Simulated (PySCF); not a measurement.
Atomic charges against the basis set

Compound: C₅H₆O₂.
SMILES with atom numbers: `[OH:1][CH2:2][c:3]1[cH:4][cH:5][cH:6][o:7]1` (hydrogens: H8 on O1; H9, H10 on C2; H11 on C4; H12 on C5; H13 on C6)

PBE0 throughout (PySCF), one geometry, spherical d and f functions. One conformer (not necessarily the lowest) at the PBE0-D3(BJ)/def2-SVP geometry, without solvent, vibrations or thermal averaging. The first 7 of 12 kinds of atom are listed.

Mulliken charges (e):

| basis | functions | O1 | C2 | C3 | C4 | C5 | C6 | O7 |
| --- | --- | --- | --- | --- | --- | --- | --- | --- |
| STO-3G | 41 | -0.279 | -0.062 | +0.070 | -0.125 | -0.123 | -0.005 | -0.144 |
| pcSseg-0 | 75 | -0.667 | -0.056 | +0.144 | -0.215 | -0.316 | +0.120 | -0.633 |
| 6-31G | 75 | -0.600 | -0.124 | +0.218 | -0.164 | -0.245 | +0.089 | -0.517 |
| 6-31G* | 110 | -0.635 | -0.141 | +0.297 | -0.239 | -0.234 | +0.059 | -0.441 |
| cc-pVDZ | 128 | -0.271 | +0.178 | +0.030 | -0.071 | -0.042 | +0.100 | -0.199 |
| def2-SVP | 128 | -0.332 | +0.299 | -0.027 | -0.080 | -0.065 | +0.122 | -0.257 |
| pcSseg-1 | 149 | -0.441 | +0.179 | +0.069 | -0.166 | -0.160 | +0.150 | -0.398 |
| aug-cc-pVDZ | 215 | -0.496 | +0.675 | +0.080 | +1.013 | +0.572 | +0.351 | -0.622 |
| 6-311+G(2d,p) | 225 | -0.372 | -0.416 | +0.459 | -0.170 | -0.129 | +0.027 | -0.299 |
| def2-TZVP | 253 | -0.436 | -0.037 | +0.154 | -0.232 | -0.137 | -0.038 | -0.218 |
| cc-pVTZ | 294 | -0.327 | +0.029 | +0.118 | -0.207 | -0.167 | -0.038 | -0.153 |
| IGLO-III | 305 | -0.420 | -0.149 | +0.280 | -0.166 | -0.110 | +0.030 | -0.278 |

IAO charges (e):

```
        basis  functions      O1      C2      C3      C4      C5      C6      O7
       STO-3G         41  -0.328  -0.151  +0.058  -0.193  -0.197  -0.047  -0.101
     pcSseg-0         75  -0.504  -0.088  +0.116  -0.216  -0.218  -0.005  -0.232
        6-31G         75  -0.524  -0.093  +0.122  -0.217  -0.214  -0.017  -0.236
       6-31G*        110  -0.532  -0.060  +0.141  -0.215  -0.212  +0.007  -0.247
      cc-pVDZ        128  -0.531  -0.061  +0.143  -0.222  -0.217  +0.003  -0.242
     def2-SVP        128  -0.530  -0.057  +0.143  -0.217  -0.213  +0.007  -0.241
     pcSseg-1        149  -0.541  -0.059  +0.140  -0.221  -0.218  +0.004  -0.248
  aug-cc-pVDZ        215  -0.560  -0.063  +0.146  -0.226  -0.222  +0.002  -0.248
6-311+G(2d,p)        225  -0.561  -0.064  +0.146  -0.225  -0.221  +0.003  -0.251
    def2-TZVP        253  -0.557  -0.062  +0.148  -0.225  -0.222  +0.005  -0.251
      cc-pVTZ        294  -0.554  -0.063  +0.148  -0.226  -0.222  +0.004  -0.249
     IGLO-III        305  -0.561  -0.064  +0.147  -0.226  -0.223  +0.003  -0.251
```

Hirshfeld charges (e):

| basis | functions | O1 | C2 | C3 | C4 | C5 | C6 | O7 |
| --- | --- | --- | --- | --- | --- | --- | --- | --- |
| STO-3G | 41 | -0.181 | +0.064 | +0.018 | -0.076 | -0.072 | +0.001 | -0.033 |
| pcSseg-0 | 75 | -0.239 | +0.011 | +0.043 | -0.090 | -0.088 | +0.001 | -0.065 |
| 6-31G | 75 | -0.245 | +0.016 | +0.041 | -0.088 | -0.086 | +0.001 | -0.086 |
| 6-31G* | 110 | -0.236 | +0.011 | +0.044 | -0.088 | -0.087 | +0.001 | -0.076 |
| cc-pVDZ | 128 | -0.220 | -0.003 | +0.043 | -0.091 | -0.090 | -0.002 | -0.052 |
| def2-SVP | 128 | -0.228 | -0.003 | +0.048 | -0.091 | -0.090 | +0.001 | -0.058 |
| pcSseg-1 | 149 | -0.233 | -0.004 | +0.048 | -0.089 | -0.090 | +0.003 | -0.068 |
| aug-cc-pVDZ | 215 | -0.229 | -0.011 | +0.044 | -0.089 | -0.091 | +0.002 | -0.074 |
| 6-311+G(2d,p) | 225 | -0.231 | -0.007 | +0.041 | -0.088 | -0.090 | +0.003 | -0.077 |
| def2-TZVP | 253 | -0.230 | -0.009 | +0.045 | -0.089 | -0.091 | +0.002 | -0.072 |
| cc-pVTZ | 294 | -0.228 | -0.009 | +0.046 | -0.090 | -0.091 | +0.001 | -0.066 |
| IGLO-III | 305 | -0.229 | -0.011 | +0.045 | -0.089 | -0.090 | +0.002 | -0.073 |

ESP-fitted charges (e):

```tsv
basis	functions	O1	C2	C3	C4	C5	C6	O7
STO-3G	41	-0.402	-0.037	+0.158	-0.200	-0.143	-0.035	-0.093
pcSseg-0	75	-0.647	+0.086	+0.202	-0.300	-0.220	-0.040	-0.233
6-31G	75	-0.654	+0.107	+0.155	-0.240	-0.203	-0.038	-0.223
6-31G*	110	-0.545	+0.020	+0.130	-0.268	-0.172	-0.133	-0.114
cc-pVDZ	128	-0.508	+0.030	+0.114	-0.268	-0.165	-0.152	-0.089
def2-SVP	128	-0.536	+0.067	+0.115	-0.255	-0.178	-0.114	-0.117
pcSseg-1	149	-0.558	+0.053	+0.134	-0.284	-0.185	-0.133	-0.124
aug-cc-pVDZ	215	-0.530	+0.020	+0.111	-0.253	-0.163	-0.162	-0.092
6-311+G(2d,p)	225	-0.549	+0.015	+0.117	-0.269	-0.162	-0.182	-0.090
def2-TZVP	253	-0.531	+0.002	+0.128	-0.269	-0.167	-0.166	-0.093
cc-pVTZ	294	-0.510	-0.014	+0.135	-0.271	-0.161	-0.167	-0.091
IGLO-III	305	-0.531	+0.010	+0.117	-0.263	-0.156	-0.172	-0.090
```

**Question.** Which scheme is steadiest as the basis changes?

**Answer.** Largest range over the bases for any column: Hirshfeld 0.08 e, IAO 0.23 e, ESP-fitted 0.25 e, Mulliken 1.25 e. Hirshfeld charges move least and Mulliken charges most, counted in e. Without the minimal STO-3G basis the ranges are Hirshfeld 0.03, IAO 0.06, ESP-fitted 0.15, Mulliken 1.25 e.

**Question.** How much do the charges still move between the two largest bases, cc-pVTZ and IGLO-III?

**Answer.** At most, over all atoms: Mulliken 0.179 e, IAO 0.007 e, Hirshfeld 0.007 e, ESP-fitted 0.024 e.

**Question.** What do the same runs give for the total energy, the frontier levels and the dipole moment?

**Answer.** 
| basis | energy (Eh) | HOMO (eV) | LUMO (eV) | μ (D) |
| --- | --- | --- | --- | --- |
| STO-3G | -339.7611 | -4.40 | 3.25 | 1.18 |
| pcSseg-0 | -343.3528 | -6.94 | 0.05 | 2.11 |
| 6-31G | -344.0484 | -6.63 | 0.30 | 2.11 |
| 6-31G* | -344.1542 | -6.36 | 0.50 | 1.64 |
| cc-pVDZ | -344.1894 | -6.46 | 0.35 | 1.42 |
| def2-SVP | -343.9154 | -6.60 | 0.23 | 1.53 |
| pcSseg-1 | -344.1288 | -6.69 | 0.08 | 1.63 |
| aug-cc-pVDZ | -344.2159 | -6.64 | -0.19 | 1.57 |
| 6-311+G(2d,p) | -344.2696 | -6.65 | -0.12 | 1.64 |
| def2-TZVP | -344.2996 | -6.61 | 0.04 | 1.55 |
| cc-pVTZ | -344.2885 | -6.57 | 0.12 | 1.49 |
| IGLO-III | -344.3061 | -6.64 | -0.05 | 1.56 |

The dipole is fixed by the density alone, so its range of 0.93 D shows that the density itself changes with the basis, not only its division among atoms.

Cost: 12 timed runs behind this (inputs of 13 atoms) took 3.4 to 40 s of wall time each (median 11 s), on one thread (processor not recorded). Among them: PBE0/STO-3G NMR shielding, 3.4 s; PBE0/6-31G NMR shielding, 6.3 s; PBE0/pcSseg-1 NMR shielding, 10 s; PBE0/aug-cc-pVDZ NMR shielding, 24 s; PBE0/def2-TZVP NMR shielding, 33 s; PBE0/IGLO-III NMR shielding, 40 s. This isn't a like-for-like benchmark.
